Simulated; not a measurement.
`CB(C)[SiH3]` + H₂Se → `CB(C)[SeH]` + SiH₄ at 600 K and 1 bar (cleavage of the B–Si bond).

Computed with an electronic-structure code on PBE0-D4/def2-TZVP structures; ΔE is electronic, products minus reactants. CCSD(T)/CBS is the MP2 limit (def2-TZVPP, def2-QZVPP) plus CCSD(T) − MP2 in def2-TZVPP, frozen cores. This one scheme is used for every species. For Se outer-core shells are correlated without core-valence functions, which leaves a few kJ/mol of doubt a bond. Scalar relativity is left out up to krypton. Each species was taken in one conformer, which may not be the lowest.

```tsv
species	CCSD(T)/CBS energy (Eh)	H − E (kJ/mol)	S (J/(mol·K))
`CB(C)[SiH3]`	-395.38582	332.9	460.6
H₂Se	-2401.89790	57.0	244.8
`CB(C)[SeH]`	-2505.86300	283.9	430.1
SiH₄	-291.46306	108.7	242.3
```

H − E and S are ideal-gas, rigid-rotor, harmonic terms from PBE0-D4/def2-TZVP, for one conformer and one mirror image of each species. 1 Eh = 2625.50 kJ/mol, R = 8.31446 J/(mol·K).

Q: By hand: ΔE, ΔH, ΔS and ΔG.

A: ΔE = (-2505.86300) + (-291.46306) − (-395.38582) − (-2401.89790) = -0.04234 Eh = -111.2 kJ/mol. Δ(H − E) = 283.9 + 108.7 − 332.9 − 57.0 = 2.7, so ΔH = -108.5 kJ/mol. ΔS = 430.1 + 242.3 − 460.6 − 244.8 = -33.0 J/(mol·K). ΔG = -108.5 − 600 × (-33.0)/1000 = -88.7 kJ/mol.

Q: By hand: the equilibrium constant, and the temperature at which ΔG would vanish if ΔH and ΔS stayed fixed.

A: log₁₀ K = −ΔG/(RT ln 10) = 7.7. ΔG = 0 at ΔH/ΔS = 3288 K, far beyond where these terms or the molecules hold.

ΔH outweighs TΔS. A doubt of 5 kJ/mol in ΔE shifts log₁₀ K by 0.4 here. Other conformers and mirror images would add mixing entropy, several J/(mol·K) or more a flexible species. Modes under 60 cm⁻¹, often nearly free rotors, make the harmonic entropy too high. These are equilibria of isolated gas molecules and say nothing of rates. Largest T1 diagnostic: 0.011 (customary marks: 0.02 for closed shells, 0.045 for open ones).

Wall times of runs on species here (3 to 13 atoms): PBE0-D4/def2-TZVPP single point (4 runs), 0.45 to 2.4 s each on 2 to 4 threads; MP2/def2-QZVPP single point (2 runs), 18 s each on 4 threads; PBE0-D4/def2-TZVP relaxation (4 runs), 2 to 44 s each on 2 to 4 threads; PBE0-D4/def2-TZVP vibrational analysis (4 runs), 4.5 s to 1.9 min each on 2 to 4 threads. They ran on AMD EPYC 7R13 or Arm Neoverse V2 (where recorded). Some hosts were shared with other jobs. The program was a development build.
